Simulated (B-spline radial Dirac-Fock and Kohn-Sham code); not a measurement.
X-ray lines that fill the 1s vacancy in U

System: atomic uranium, configuration 1s2 2s2 2p6 3s2 3p6 3d10 4s2 4p6 4d10 4f14 5s2 5p6 5d10 5f3 6s2 6p6 6d1 7s2.

Method: independent-particle radiative and Coulomb Auger rates from relativistic LDA hole-state orbitals, with Dirac-Fock energies. Computed with an atomic code on a B-spline grid.

```tsv
line	multipole	energy (eV)	width (meV)	share (%)	tabulated share (%)
K-L1	M1	93827.9	104	0.115	–
Kα2 (K-L2)	E1	94643.5	27100	29.9	29.9
Kα1 (K-L3)	E1	98425.3	43500	47.9	47.8
K-M1	M1	110034.7	33.4	0.0368	–
Kβ3 (K-M2)	E1	110403.0	4940	5.44	5.66
Kβ1 (K-M3)	E1	111282.0	9760	10.7	11.1
Kβ5'' (K-M4)	E2	111862.1	176	0.193	–
Kβ5' (K-M5)	E2	112038.0	201	0.221	–
Kβ2'' (K-N2)	E1	114309.6	1240	1.36	1.45
Kβ2' (K-N3)	E1	114540.7	2520	2.78	2.96
K-N4	E2	114806.8	51.6	0.0568	–
K-N5	E2	114849.3	59.1	0.0650	–
K-O2	E1	115331.2	297	0.327	–
K-O3	E1	115385.1	605	0.666	–
K-P2	E1	115563.9	53.3	0.0587	–
K-P3	E1	115573.0	101	0.111	–
```

The listed lines hold 100.0 % of the radiative rate. The radiative width is 90.8 eV in the length form and 92.9 eV in the velocity form; the two differ because the transition energies are not eigenvalue differences of the potential that gave the orbitals. Kα2/Kα1 is 0.624 and Kβ/Kα is 0.284; a single-potential model such as this gives Kβ/Kα some per cent low, since it omits exchange and overlap corrections. Tabulated shares: Scofield radiative rates as tabulated in xraylib 4.2.
